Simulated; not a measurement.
Reaction (redistribution): `[AlH2][O][SiH2][SiH3]` + `F[SiH2]OC[SeH]` → `F[SiH2]O[SiH2][SiH3]` + `[AlH2][O]C[SeH]`

Calculated with an electronic-structure code (gas phase, PBE0-D4/def2-TZVP geometries, no zero-point term in ΔE). CBS: MP2 limit from def2 TZ/QZ plus the TZ coupled-cluster correction, frozen cores. DFT in def2-TZVPP. B3LYP here is the variant with VWN-RPA as its local correlation; programs differ in this. For Se outer-core shells are correlated without core-valence functions, which leaves a few kJ/mol of doubt a bond. Scalar relativity is left out up to krypton. One conformer a species, not always the lowest. Close contacts that the SMILES don't draw, and that count in the energies: Se···Al 2.66 Å in `[AlH2][O]C[SeH]`.

`[AlH2][O][SiH2][SiH3]`:

Cartesian coordinates in Å:
```
Al 0.504 2.171 -1.504
O -0.252 1.053 -0.498
Si -1.021 -0.083 0.378
Si 0.463 -1.796 0.978
H 0.345 1.991 -3.065
H 1.332 3.330 -0.823
H -1.599 0.531 1.608
H -2.152 -0.660 -0.405
H 1.582 -1.261 1.803
H -0.247 -2.842 1.765
H 1.046 -2.433 -0.236
```

`F[SiH2]OC[SeH]`:

Z-matrix (Å, degrees):
```
Si
O 1 1.635
F 1 1.596 2 109.6
H 1 1.476 2 104.9 3 -116.8
H 1 1.476 2 113.1 3 119.8
C 2 1.392 1 128.1 3 -48.5
Se 6 1.963 2 115.7 1 -45.7
H 6 1.088 2 108.4 1 -167.2
H 6 1.093 2 111.3 1 72.5
H 7 1.469 6 94.6 2 -70.1
```

`F[SiH2]O[SiH2][SiH3]`:

Cartesian coordinates in Å:
```
F -1.041 -2.587 -1.116
Si -1.177 -1.825 0.277
O 0.237 -1.145 0.665
Si 1.299 0.080 0.364
Si 0.204 1.957 -0.519
H -1.522 -2.825 1.306
H -2.217 -0.785 0.100
H 2.334 -0.404 -0.588
H 1.964 0.422 1.647
H -0.804 2.480 0.443
H 1.209 3.022 -0.790
H -0.486 1.610 -1.790
```

`[AlH2][O]C[SeH]`:

```xyz
9

Al    1.309    0.250    0.572
O    -0.336   -0.067    1.153
C    -1.208    0.085    0.134
Se   -0.168    0.014   -1.633
H     1.767    1.769    0.575
H     2.325   -0.960    0.674
H    -1.957   -0.708    0.061
H    -1.688    1.069    0.076
H    -0.044   -1.451   -1.613
```

| level | ΔE (kcal/mol) |
| --- | --- |
| B3LYP | -1.9 |
| CCSD/def2-TZVPP | -2.3 |

Q: What does CCSD(T)/CBS give? (Best estimate.)

A: The calculation gave: -3.5 kcal/mol. The listed levels differ from it by 1.6, 1.2 kcal/mol.

Largest T1 diagnostic among the species: 0.013.

In def2-TZVPP, CCSD(T) changes the Hartree–Fock value by −3.9 kcal/mol (the triples alone add −1.0 kcal/mol) and MP2 changes it by −3.9 kcal/mol.

CCSD(T)/CBS has its own doubt, a few kJ/mol and more with outer-core shells, so smaller differences from it don't rank the levels.

Wall-clock times of runs on species here (9 to 12 atoms): PBE0-D4/def2-TZVPP single point (4 runs), 2.2 to 3.4 s each; PBE0-D4/def2-TZVP relaxation (4 runs), 26 to 52 s each; CCSD(T)/def2-TZVPP single point (4 runs), 66 s to 2.6 min each; PBE0-D4/def2-TZVP vibrational analysis (3 runs), 2 to 2.4 min each. They ran on 4 threads of various Arm Neoverse and Intel Xeon processors. The hosts were shared, and the program was a development build.
